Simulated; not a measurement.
Reactions of CH7BSi (`BC[SiH3]`).

Program: an electronic-structure code. Geometries: PBE0-D4/def2-TZVP. ΔE: electronic, gas phase. CCSD(T)/CBS adds triple-zeta CCSD(T) − MP2 to the extrapolated MP2 energy (def2 sets, frozen cores). This one scheme is used for every species. Functionals use def2-TZVPP. For Se outer-core shells are correlated without core-valence functions, which leaves a few kJ/mol of doubt a bond. Scalar relativity is left out up to krypton. Each species was taken in one conformer, which may not be the lowest.

| reaction | ωB97M-V (kJ/mol) | ωB97X-V (kJ/mol) | CCSD(T)/CBS(def2) (kJ/mol) |
| --- | --- | --- | --- |
| `BC[SiH3]` + `[CH3][Al]([NH2])[OH]` → `[NH2][Al]([OH])[CH2][SiH3]` + `BC` | 4 | 3 | 4 |
| `BC[SiH3]` + `C[SiH2]O` → `BO[SiH2]C` + `C[SiH3]` | -124 | -124 | -123 |
| `BC[SiH3]` + `C[SeH]` → `C[Se][SiH3]` + `BC` | -44 | -45 | -47 |
| `BC[SiH3]` + `O[Si](Cl)(Cl)Cl` → `BC[SiH2]Cl` + `O[SiH](Cl)Cl` | -6 | -7 | -7 |
| `BC[SiH3]` + `BCB(C)F` → `BCB(B)F` + `CC[SiH3]` | 116 | 108 | 111 |
| `BC[SiH3]` + `[AlH2][O]B1CC1` → `BB1CC1` + `[AlH2][O]C[SiH3]` | 239 | 231 | 240 |
| `BC[SiH3]` + `BNC` → `BCN(B)C` + SiH₄ | 87 | 83 | 86 |
| `BC[SiH3]` + `C#CO` → `C#COC[SiH3]` + BH₃ | 129 | 123 | 128 |
| `BC[SiH3]` + HCl → `BCl` + `C[SiH3]` | -77 | -78 | -77 |
| `BC[SiH3]` + `F[Si](F)(F)[AlH2]` → `BC[SiH2]F` + `F[SiH](F)[AlH2]` | 34 | 32 | 33 |

Largest T1 diagnostic: 0.014, for `BB1CC1`.

Wall times of runs on species here (2 to 14 atoms): PBE0-D4/def2-TZVPP single point (29 runs), 0.2 to 8.5 s each; PBE0-D4/def2-TZVP vibrational analysis (25 runs), 1.5 s to 4 min each. They ran on 2 to 4 threads of various AMD EPYC, Arm Neoverse and Intel Xeon processors (where recorded). Some hosts were shared, so the times are rough. The program was a development build.
